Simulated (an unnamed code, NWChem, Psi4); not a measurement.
## C3H2F4 (2,3,3,3-tetrafluoropropene): the HOMO–LUMO gap, rung by rung

C3H2F4 has 9 atoms, charge 0, and is taken as a singlet. As SMILES, `C=C(F)C(F)(F)F`. The shape is that of a PBE0-D4/def2-TZVP optimisation.

Quantity: the HOMO–LUMO gap, in eV. The values are calculated.

| level | kind | program | value (eV) | CPU time |
| --- | --- | --- | --- | --- |
| SVWN5/def2-SVP | LDA | unnamed code | 5.51 | 5.3 s |
| BP86/def2-SVP (density fitting) | GGA | Psi4 | 5.58 | – |
| r2SCAN/def2-SVP | meta-GGA | unnamed code | 6.05 | 15 s |
| BHLYP/def2-SVP | global hybrid | unnamed code | 10.29 | 11 s |
| PBE0/def2-SVP | global hybrid | NWChem | 7.95 | – |
| TPSSh-D3(BJ)/def2-SVP (density fitting) | hybrid meta-GGA | Psi4 | 6.72 | – |
| wB97X/def2-SVP | range-separated hybrid | unnamed code | 12.67 | 34 s |
| B2PLYP/def2-SVP | double hybrid | unnamed code | 10.58 | 16 s |

The values span 5.51 to 12.67 eV. Orbital gaps aren't excitation energies, and those of double hybrids come from the SCF part alone; they tend to grow with the share of exact exchange. CPU times are rough (shared hosts, several kinds of processor): they show what a rung costs within a factor of a few.

Hardware used for the timed runs behind this: one thread of various AMD EPYC, Arm Neoverse and Intel Xeon processors. The machines were shared with other jobs. The unnamed code was a development build.
